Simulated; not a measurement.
Results of a calculation; reference values are marked as such.
The protactinium ion Pa85+, 6 electrons, occupied as [He] 2s2 2p2 (the NIST ground configuration).

Level of theory: Dirac Kohn-Sham, Wu-Cohen GGA, spin-unpolarised, spherical densities, finite nucleus; open shells fill j = l - 1/2 first; Fermi nuclear charge, rms radius 5.6995 fm (a radial shooting solver on a logarithmic mesh with Libxc functionals).

Energy parts (hartree):
part                       energy
total                 -13984.2389
kinetic                18904.1446
electron-nucleus      -33258.0351
Hartree                  493.0724
exchange-correlation    -123.4207

Orbitals (lengths in bohr, moments of r in powers of bohr; <r^-3> diverges for s and p1/2):
orbital  occ.  eigenvalue (hartree)      <r>      <r^2>  <r^-3>  small-component weight
1s1/2       2             -4535.178  0.01385  0.0002690       -                1.24e-01
2s1/2       2             -1121.753  0.05588   0.003758       -                3.08e-02
2p1/2       2             -1106.576  0.04504   0.002558       -                3.07e-02
2p3/2       0             -963.1200  0.05447   0.003594   36840                2.65e-02

The highest occupied level is 2p1/2 at -30111 eV. Summed over all electrons, <r^2> = 0.01317 bohr^2, which gives a Langevin (diamagnetic) susceptibility term of -0.0104 x 10^-6 cm^3/mol.

Timing: the run behind this took 0.03 s of wall time on one thread (processor not recorded).
